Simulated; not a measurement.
Q: These are the eigenvalues of the occupied orbitals of an atom or ion with whole-number occupations (hartree). All-electron calculation, scalar-relativistic Kohn-Sham, PBEsol, spin-unpolarised, spherical densities, point nucleus. Program: a radial shooting solver on a logarithmic mesh with Libxc functionals.

| orbital | eigenvalue |
|---|---|
| 1s | -6832.653 |
| 2s | -1666.497 |
| 2p | -1364.951 |
| 3s | -671.0189 |

Which element is it, and in what charge state? The configuration may be excited.

A: Z = 108, hassium, charge +96: Hs96+ in [Ne] 3s2. The list shows which subshells hold electrons but not how many an open one holds; the 1s level, -6832.7 hartree, gives Z - s = 116.9 by -(Z - s)^2/2, which with screening and relativity narrows Z to a few neighbours, and the depths of the outer levels then fix element, charge and occupations together.

Timing: the calculation behind this took 0.08 s of wall time on one thread (processor not recorded).
